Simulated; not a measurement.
`[CH3][GeH2][CH]=[Se]` + H₂S → `SC=[Se]` + `[CH3][GeH3]`  (substitution at a C–Ge bond)

Calculated with an electronic-structure code (gas phase, PBE0-D4/def2-TZVP geometries, no zero-point term in ΔE). CCSD(T)/CBS is the MP2 limit (def2-TZVPP, def2-QZVPP) plus CCSD(T) − MP2 in def2-TZVPP, frozen cores. This one scheme is used for every species. Functionals use def2-TZVPP. For Ge, Se outer-core shells are correlated without core-valence functions, which leaves a few kJ/mol of doubt a bond. Scalar relativity is left out up to krypton. One conformer a species, not always the lowest.

`[CH3][GeH2][CH]=[Se]`:

Z-matrix (Å, degrees):
```
C
Ge 1 1.941
H 1 1.090 2 110.0
H 1 1.091 2 110.0 3 120.3
H 1 1.090 2 110.0 3 -119.4
C 2 1.959 1 110.5 3 59.7
H 2 1.543 1 112.0 3 -59.7
H 2 1.543 1 112.0 3 179.1
Se 6 1.752 2 124.7 1 -0.1
H 6 1.091 2 117.6 1 179.9
```

H₂S:

```xyz
3

S     0.117   -0.591   -0.142
H    -0.943    0.213   -0.311
H     0.826    0.379    0.453
```

`SC=[Se]`:

Z-matrix (Å, degrees):
```
C
S 1 1.707
Se 1 1.762 2 129.3
H 1 1.090 2 110.4 3 180.0
H 2 1.347 1 96.6 3 0.0
```

`[CH3][GeH3]`:

```xyz
8

C    -0.298    0.463   -0.877
Ge    0.264   -0.410    0.777
H    -1.122    1.150   -0.682
H     0.530    1.026   -1.309
H    -0.630   -0.280   -1.603
H     0.728    0.637    1.805
H     1.430   -1.377    0.504
H    -0.902   -1.209    1.385
```

CCSD(T)/CBS gives +3.9 kJ/mol.

(1) Another level gave -14.1 kJ/mol. Which?
A. CCSD/def2-TZVPP
B. PBE0-D4/def2-TZVPP
C. MP2/def2-TZVPP
D. r2SCAN-D4/def2-TZVPP

Largest T1 diagnostic among the species: 0.017.

## Answers

(1) B. PBE0-D4 -14.1, CCSD/def2-TZVPP 9.1, r2SCAN-D4 -19.8, MP2/def2-TZVPP 1.8 kJ/mol.

From PBE to PBE0 (25 % exact exchange), in def2-TZVPP and without D4, ΔE moves by +7.2 kJ/mol. The D4 term adds +3.9 kJ/mol with B3LYP and +2.6 kJ/mol with PBE0; it sums over pairs of atoms, weighted by their polarisabilities, and B3LYP, whose exchange is more repulsive, gets the larger term.

B3LYP here is the variant with VWN-RPA as its local correlation; programs differ in this.

CCSD(T)/CBS has its own doubt, a few kJ/mol and more with outer-core shells, so smaller differences from it don't rank the levels.

Wall-clock times of runs on species here (3 to 10 atoms): PBE0-D4/def2-TZVPP single point (4 runs), 0.25 to 4.1 s each on 2 to 4 threads; r2SCAN-D4/def2-TZVPP single point (4 runs), 0.45 to 6 s each on 2 to 4 threads; CCSD(T)/def2-QZVPP single point, 8 s on 2 threads; MP2/def2-QZVPP single point (3 runs), 13 to 41 s each on 2 to 4 threads; CCSD(T)/def2-TZVPP single point (4 runs), 0.3 s to 4.6 min each on 2 to 4 threads; PBE0-D4/def2-TZVP vibrational analysis (3 runs), 2.9 to 84 s each on 2 threads. The processor was Arm Neoverse V1 (where recorded). Some hosts were shared, so the times are rough. The program was a development build.
